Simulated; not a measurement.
A geometry optimisation was started from the structure below. F3H5Si3 (intended: SMILES F[SiH2][SiH](F)[SiH2]F), positions of Si3 and F6 exchanged.

```xyz
11

F     -3.1892    -0.3983     0.4020
Si    -1.7766     0.4649     0.0820
Si     2.0188     1.4407     0.8813
F      0.0814    -1.6264     1.6671
Si     1.8334     0.2353    -0.2830
F     -0.0282    -0.9217     0.1393
H     -1.5988     1.5134     1.0973
H     -1.8658     1.0805    -1.2503
H     -0.1978    -1.9704    -0.8772
H      2.9919    -0.6692    -0.2442
H      1.7310     0.8511    -1.6142
```
Charge 0, spin multiplicity 1.

Method: PBE0/def2-TZVP, restricted as run.

After 55 energy evaluations the energy has fallen by 1471.8 kJ/mol and it ends as a complex of F2H2Si + H2Si2 + FH (closest contact F1···H9 1.8 Å). Against the start: Newly counted as bonds: Si2–F4 (3.22 → 1.63 Å), F6–H9 (1.47 → 0.93 Å). The end point (C1): very flat minimum (lowest mode 8 cm⁻¹; its symmetry is not resolved).

Final geometry:
```xyz
11

F     -2.0252    -0.9540     0.6227
Si    -0.9261     0.1868     0.3585
Si     1.5990     1.5880     1.6847
F      0.3008    -0.3061     1.3056
Si     2.3910     1.2594    -0.3442
F     -2.3949    -3.1815    -0.9394
H     -1.4709     1.4482     0.8707
H     -0.5352     0.1061    -1.0517
H     -2.3971    -2.5108    -0.3017
H      2.2313     0.0601    -1.2092
H      3.2274     2.3036    -0.9958
```

Another start of this set ends 412.3 kJ/mol lower at this level (the intended structure, SMILES F[SiH2][SiH](F)[SiH2]F; C1). Distances between the pieces and their soft modes are only loosely converged. Bonds are judged by distance (1.2 times the sum of covalent radii, 1.32 for bridging hydrogen, 1.5 where pieces are held stiffly; atoms across a flat four-ring of two O, N, S or halogen bridges, and doubly bridged s-block atoms, are not joined).

The first relaxation and Hessian took very roughly 28 core-minutes.
